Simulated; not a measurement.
PBE against PBE0 for FeS. Each level is taken at its own relaxed geometries (where no basis is named, def2-TZVP; DFT functionals carry a dispersion term only where D3 is named; B3LYP without a tag has the VWN-RPA local term).

The structure compared is the lowest at PBE0 among those that both levels reach and that pass the checks made (modes over 15 cm⁻¹, clear bonding, no singlet with degenerate open orbitals and, where defined, T1 under 0.022 for singlets or 0.03 for open shells and <S²> within 0.1 of the pure value). Its geometry at PBE0:

```xyz
2

Fe    -0.0014     0.0104    -1.0069
S      0.0014    -0.0104     1.0069
```
Charge 0, spin multiplicity 5.

```csv
quantity,B3LYP/6-31G*,PBE,r2SCAN,B3LYP (VWN5),PBE0,PBE − PBE0
septet above quintet (kcal/mol),20.7,23.3,15.9,22.7,19.6,+3.8
mean S–Fe bond of the quintet (Å),1.990,2.007,1.999,2.025,2.014,-0.007
highest mode of the quintet (cm⁻¹),547,519,530,514,530,-10
```

Energy differences are electronic, without zero-point terms. Open shells are unrestricted. Multiplicity 1 is left out (<S²> = 2.032 at PBE0). Multiplicity 3 is left out (<S²> = 2.911 at PBE0). The multiplicity alone is fixed; the levels may sit in different spatial states. CCSD(T) was run as well and its T1 diagnostic is 0.127 or more at all its ends: a warning sign that the checks above can't see in DFT.

PBE0 is itself an approximate functional, so these are differences between two approximations. Differences are taken before rounding.
Like structures have the same bonds, angles within 12° and torsions within 30°; open shells and d-metal species must also agree within 0.045 Å and 12 % in the top mode, and such a diatomic may not be both longer by over 0.015 Å and stiffer by over 3 % at one level, to screen out the grossest mismatches of electronic state.
Bonds are judged by distance (1.2 times the sum of covalent radii, 1.32 for bridging hydrogen, 1.5 where pieces are held stiffly; atoms across a flat four-ring of two O, N, S or halogen bridges, and doubly bridged s-block atoms, are not joined).
